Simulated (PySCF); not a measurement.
Structure problem from calculated spectra and properties.

Elements present: C, F, H, O and S. Monoisotopic mass: 203.9857 u.

* NMR, other nuclei: isotropic shieldings of nuclei other than C and H, by class: 68 (1 O), 274 (1 F), 287 (1 F), 363 (1 F), 372 (1 S) ppm [GIAO PBE0/pcSseg-1]
* Rotational structure: rotational constants A, B, C: 1.967, 0.402, 0.334 GHz [GFN2-xTB]
* 1H NMR: chemical shifts (computed TMS as zero) by class: 7.64 (1 H), 7.35 (1 H), 6.99 (1 H) ppm [GIAO PBE0/pcSseg-1]
* 13C NMR: chemical shifts (computed TMS as zero) by class: 168.0 (1 C), 163.3 (1 C), 150.5 (1 C), 138.9 (1 C), 137.6 (1 C), 135.9 (1 C), 112.7 (1 C), 112.0 (1 C) ppm [GIAO PBE0/pcSseg-1]
* Dipole: 2.39 D [PBE0/pcSseg-1]

The electronic properties come from PySCF, for the isolated species, density fitting. Levels stand in brackets. Isolated species at its GFN2-xTB geometry (one conformer only). NMR values are class means; diastereotopic atoms form classes of their own.

Problem. Which formula fits the mass and the elements?

Solution. C8H3F3OS (calculated 203.9857). No other formula that holds each of these elements comes within 0.0003 u with a fitting electron parity and a possible valence count.

Problem. Give a SMILES that accounts for the data.

Solution. Numbering: `[F:1][C:2]([F:3])=[C:4]([F:5])[c:6]1[cH:7][c:8]2[o:9][cH:10][cH:11][c:12]2[s:13]1`. Its formula, C8H3F3OS, gives 6 degrees of unsaturation: 2 rings and 4 π bonds in the structure found (Kekulé form). 8 carbons fall into 8 classes; from least to most shielded: =CF2 carbon [C2] (168.0 ppm), ring-fusion aromatic carbon [C8] (163.3 ppm), aromatic CH next to a ring oxygen [C10] (150.5 ppm), ring-fusion aromatic carbon [C12] (138.9 ppm), vinylic C–F carbon [C4] (137.6 ppm), substituted aromatic carbon [C6] (135.9 ppm), aromatic CH carbon [C11] (112.7 ppm), aromatic CH carbon [C7] (112.0 ppm). Hydrogen classes from least to most shielded: 1 H on an aromatic CH next to a ring oxygen, C10 (7.64 ppm), 1 H on an aromatic CH carbon, C7 (7.35 ppm), 1 H on an aromatic CH carbon, C11 (6.99 ppm). The other shieldings belong to: 68 ppm, furan-type oxygen [O9]; 274 ppm, vinyl fluorine [F3]; 287 ppm, vinyl fluorine [F1]; 363 ppm, vinyl fluorine [F5]; 372 ppm, thiophene-type sulfur [S13]. The optimised geometry has point group Cs and is an asymmetric top. Structure: `c1(C(F)=C(F)F)cc2occc2s1`. The assignments are read from this structure; whether some other isomer fits the data as well wasn't checked.

Conformer computed: `[F:1][C:2]([F:3])=[C:4]([F:5])[c:6]1[cH:7][c:8]2[o:9][cH:10][cH:11][c:12]2[s:13]1`: C2–C4–C6–C7 180°.

Timing: the PBE0/pcSseg-1 NMR shielding run behind this (16 atoms in its input) took 62 s of wall time on one thread (processor not recorded).
